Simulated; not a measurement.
Intended: C4H9NaO, singlet, geometry from GFN2-xTB (such geometries of metal compounds can be far from the true shape), CAM-B3LYP/3-21G run with an electronic-structure code.

The input:
Input:
```yaml
crystal:
  periodic: [false, false, false]
  atoms:
    - {symbol: Na, position_ang: [1.41416953, 1.64452484, 0.99121953]}
    - {symbol: O, position_ang: [0.00638526, 0.48438095, 0.82645381]}
    - {symbol: C, position_ang: [-0.34210795, -0.36358128, -0.18034111]}
    - {symbol: C, position_ang: [0.75261015, -1.42345878, -0.42643827]}
    - {symbol: C, position_ang: [-1.65128625, -1.09921080, 0.19043998]}
    - {symbol: C, position_ang: [-0.57667651, 0.39883633, -1.50187583]}
    - {symbol: H, position_ang: [0.46412264, -2.11615523, -1.21272031]}
    - {symbol: H, position_ang: [0.92429880, -1.97817725, 0.49249473]}
    - {symbol: H, position_ang: [1.68367264, -0.92366625, -0.71262686]}
    - {symbol: H, position_ang: [-1.49879107, -1.65142879, 1.11299942]}
    - {symbol: H, position_ang: [-1.95379042, -1.78388005, -0.59743711]}
    - {symbol: H, position_ang: [-2.43541732, -0.36628070, 0.35593475]}
    - {symbol: H, position_ang: [0.34667865, 0.90926824, -1.79481754]}
    - {symbol: H, position_ang: [-1.35327420, 1.14432514, -1.35006294]}
    - {symbol: H, position_ang: [-0.87968312, -0.27433875, -2.29951818]}
basis:
  gaussian:
    orbitals: 3-21G.json
hamiltonian:
  xc: cam_b3lyp
magnetization: {spin_polarized: true, initial_magnetization: 1}
```
The basis file holds 3-21G in the JSON format of the Basis Set Exchange.

It wrote (shortened):

```
Error: a molecule whose nuclei and cores have a total charge of 52 cannot have a net charge of 0 together with 1 unpaired electrons
```

Why isn't this the intended calculation, and what should change?

initial_magnetization was given the multiplicity, not the unpaired electrons. The program stops before any SCF cycle: `Error: a molecule whose nuclei and cores have a total charge of 52 cannot have a net charge of 0 together with 1 unpaired electrons`. Mend: 0.
```diff
   xc: cam_b3lyp
-magnetization: {spin_polarized: true, initial_magnetization: 1}
```
The mended run converges to -392.94512 Eh.
